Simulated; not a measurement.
Task: All-electron atom: the protactinium ion Pa2+ in [Rn] 5f2 6d1 (the NIST ground configuration). Method: scalar-relativistic Kohn-Sham, Slater X-alpha with alpha = 0.801, spin-polarised, spherical densities, finite nucleus; open shells are filled with parallel spins first (spin-orbit coupling, left out, can overturn this in heavy ions); Fermi nuclear charge, rms radius 5.6995 fm; computed with a radial shooting solver on a logarithmic mesh with Libxc functionals. Some entries of the table are withheld. Estimate them.

orbital,occ.,eigenvalue (eV),<r> (bohr)
1s down,1,-113023.9,0.01388
1s up,1,-113023.9,0.01388
2s up,1,-21090.62,0.05824
2s down,1,-21090.59,0.05824
2p up,3,-17616.55,0.05406
2p down,3,-17616.53,0.05406
3s up,1,-5324.163,0.1502
3s down,1,-5323.960,0.1501
3p up,3,-4355.710,0.1540
3p down,3,-4355.502,0.1540
3d up,5,-3497.541,0.1400
3d down,5,-3497.370,0.1400
4s up,1,-1360.190,0.3254
4s down,1,-1360.027,0.3254
4p up,3,-1042.909,0.3498
4p down,3,-1042.758,0.3498
4d up,5,-717.6387,0.3630
4d down,5,-717.4720,0.3630
4f up,7,-370.7227,0.3602
4f down,7,-370.4911,0.3601
5s up,1,-311.6547,0.6796
5s down,1,-310.8320,0.6788
5p up,3,-213.7524,0.7646
5p down,3,-212.6858,0.7634
5d up,5,-109.3110,0.9011
5d down,5,-107.9487,0.8989
6s up,1,(1),(2)
6s down,1,(3),(4)
6p up,3,-36.8720,1.828
6p down,3,-34.9910,1.826
5f up,2,(5),1.484
5f down,0,(6),1.476
6d up,1,-15.0688,2.715
6d down,0,-13.1873,2.735

Result: 
(1) 6s up eigenvalue (eV): -60.6039
(2) 6s up <r> (bohr): 1.496
(3) 6s down eigenvalue (eV): -58.7435
(4) 6s down <r> (bohr): 1.495
(5) 5f up eigenvalue (eV): -17.1716
(6) 5f down eigenvalue (eV): -15.3779

The calculation behind this needed 0.27 s of wall time on one thread (processor not recorded).
